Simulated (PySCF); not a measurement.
How methods differ on the ionisation energy of Md⁶⁵⁺

Md⁶⁵⁺ [Kr] → Md⁶⁶⁺ [Ar] 3d10 4s2 4p5 [4p1/2^2 4p3/2^3, M_J = 3/2], as a difference of total energies. All numbers are calculated (PySCF 2.14, the two-component X2C-1e Hamiltonian, in an uncontracted even-tempered set (15 s from 12 bohr⁻², ratio 2.8; 14 p from 16 bohr⁻², ratio 2.8; 9 d from 29 bohr⁻², ratio 2.8; 4 f from 71 bohr⁻², ratio 3)). Correlated levels: [Ne] frozen; the 74 highest virtual spinors dropped. "Screened" scales the spin-orbit matrix elements by Boettger's factors to mimic the two-electron term; Breit and QED terms are absent.

```csv
method,ionisation energy (eV)
GHF (screened spin-orbit),4707.0
GMP2 (screened spin-orbit),4708.4
```

Breit and QED terms and the two-electron picture change are absent.

For comparison: 4720 ± 30 eV (theoretical estimate listed by NIST; NIST Atomic Spectra Database, ionization energies).
